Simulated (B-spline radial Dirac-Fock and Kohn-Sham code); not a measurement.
Method: Dirac-Fock energy differences between relaxed states, corrected for Breit and QED terms. Computed with a radial finite-basis atomic code. Correlation and solid-state effects are left out.

Q: An atom or ion in its tabulated ground configuration has these computed binding energies (the last is its least bound level). Which is it?

```tsv
level	binding energy (eV)
L1	19960.5
M4	3479.2
M5	3328.7
N1	1382.8
N2	1227.8
N7	414.6
P2,3	107.7
```

A: Ac⁸⁺: Z = 89 with 81 electrons, [Xe] 4f14 5d10 6s2 6p1.

Q: An atom or ion in its tabulated ground configuration has these computed binding energies (the last is its least bound level). Which is it?

```csv
level,binding energy (eV)
1s,145921.8
2s,31563.6
2p3/2,24842.6
3p1/2,10607.9
3d3/2,8568.9
4s,5268.7
4p3/2,4586.1
```

A: Fm⁶⁴⁺: Z = 100 with 36 electrons, [Ar] 3d10 4s2 4p6. The hydrogen-like estimate √(E/Ry) = 103.6 for the K level lies 3.6 above Z (screening lowers it, relativity raises it); the outermost level, at 4586.1 eV, fixes the charge.

Q: Identify the element and charge state from the binding energies below (tabulated ground configuration; the least bound level is included).

| level | binding energy (eV) |
| --- | --- |
| L2 | 34994.3 |
| L3 | 27506.7 |
| M1 | 12421.6 |
| M2 | 11970.1 |
| M3 | 10116.3 |
| M5 | 9107.7 |
| N4,5 | 4641.7 |

A: Db⁶⁶⁺: Z = 105 with 39 electrons, [Kr] 4d3.

Q: An atom or ion in its tabulated ground configuration has these computed binding energies (the last is its least bound level). Which is it?

| level | binding energy (eV) |
| --- | --- |
| 1s | 38109.2 |
| 2s | 6655.9 |
| 2p1/2 | 6287.6 |
| 3s | 1920.1 |
| 3d3/2 | 1424.8 |
| 3d5/2 | 1408.8 |
| 4p | 722.8 |

A: Ba²²⁺: Z = 56 with 34 electrons, [Ar] 3d10 4s2 4p4. The hydrogen-like estimate √(E/Ry) = 52.9 for the K level lies 3.1 below Z (screening lowers it, relativity raises it); the outermost level, at 722.8 eV, fixes the charge.
